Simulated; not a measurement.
Results of a calculation; reference values are marked as such.
Rn35+, 51 electrons, occupied as [Kr] 4d10 4f5 (the NIST ground configuration).

Level of theory: scalar-relativistic Kohn-Sham, LDA (Slater exchange, VWN5 correlation), spin-polarised, spherical densities, finite nucleus; open shells are filled with parallel spins first (spin-orbit coupling, left out, can overturn this in heavy ions); Fermi nuclear charge, rms radius 5.6915 fm (a radial shooting solver on a logarithmic mesh with Libxc functionals).

Energy parts (eV):
| part | energy |
|---|---|
| total | -622344.41 |
| kinetic | 715417.41 |
| electron-nucleus | -1492869.50 |
| Hartree | 164738.60 |
| exchange-correlation | -9630.91 |

Orbitals (lengths in bohr, moments of r in powers of bohr; <r^-3> diverges for s and p1/2; r(max) is where P^2 peaks; r(90%) holds 90 % of the orbital's charge):
1s down: occ. 1; eigenvalue (eV) -99795.53; r(90%) 0.0277; r(max) 0.009136; <r^2> 0.0003157
1s up: occ. 1; eigenvalue (eV) -99795.51; r(90%) 0.0277; r(max) 0.009136; <r^2> 0.0003157
2s up: occ. 1; eigenvalue (eV) -19252.45; r(90%) 0.0986; r(max) 0.05346; <r^2> 0.004758
2s down: occ. 1; eigenvalue (eV) -19252.02; r(90%) 0.0986; r(max) 0.05346; <r^2> 0.004758
2p up: occ. 3; eigenvalue (eV) -16538.94; r(90%) 0.0948; <r^-3> 35820; r(max) 0.04491; <r^2> 0.004121
2p down: occ. 3; eigenvalue (eV) -16538.58; r(90%) 0.0948; <r^-3> 35820; r(max) 0.04491; <r^2> 0.004120
3s up: occ. 1; eigenvalue (eV) -5705.844; r(90%) 0.239; r(max) 0.1507; <r^2> 0.03033
3s down: occ. 1; eigenvalue (eV) -5698.679; r(90%) 0.239; r(max) 0.1507; <r^2> 0.03029
3p up: occ. 3; eigenvalue (eV) -4936.806; r(90%) 0.247; <r^-3> 8528; r(max) 0.1518; <r^2> 0.03170
3p down: occ. 3; eigenvalue (eV) -4929.451; r(90%) 0.247; <r^-3> 8547; r(max) 0.1517; <r^2> 0.03164
3d up: occ. 5; eigenvalue (eV) -4201.185; r(90%) 0.232; <r^-3> 1002; r(max) 0.1237; <r^2> 0.02622
3d down: occ. 5; eigenvalue (eV) -4195.399; r(90%) 0.231; <r^-3> 1005; r(max) 0.1236; <r^2> 0.02616
4s up: occ. 1; eigenvalue (eV) -2255.379; r(90%) 0.487; r(max) 0.3302; <r^2> 0.1320
4s down: occ. 1; eigenvalue (eV) -2245.466; r(90%) 0.488; r(max) 0.3303; <r^2> 0.1322
4p up: occ. 3; eigenvalue (eV) -1988.525; r(90%) 0.517; <r^-3> 2462; r(max) 0.3469; <r^2> 0.1472
4p down: occ. 3; eigenvalue (eV) -1979.194; r(90%) 0.518; <r^-3> 2450; r(max) 0.3471; <r^2> 0.1476
4d up: occ. 5; eigenvalue (eV) -1703.948; r(90%) 0.535; <r^-3> 274.3; r(max) 0.3455; <r^2> 0.1528
4d down: occ. 5; eigenvalue (eV) -1694.724; r(90%) 0.536; <r^-3> 272.5; r(max) 0.3458; <r^2> 0.1534
4f up: occ. 5; eigenvalue (eV) -1412.175; r(90%) 0.521; <r^-3> 64.81; r(max) 0.2923; <r^2> 0.1369
4f down: occ. 0; eigenvalue (eV) -1401.617; r(90%) 0.523; <r^-3> 64.56; r(max) 0.2928; <r^2> 0.1377

The highest occupied level is 4f up at -1412.2 eV. The density falls to 0.001 e/bohr^3 at r = 1.07 bohr. The electron density at the nucleus is 4.072e+06 e/bohr^3 (large components only).

Timing: the calculation behind this needed 0.2 s on one thread (processor not recorded).
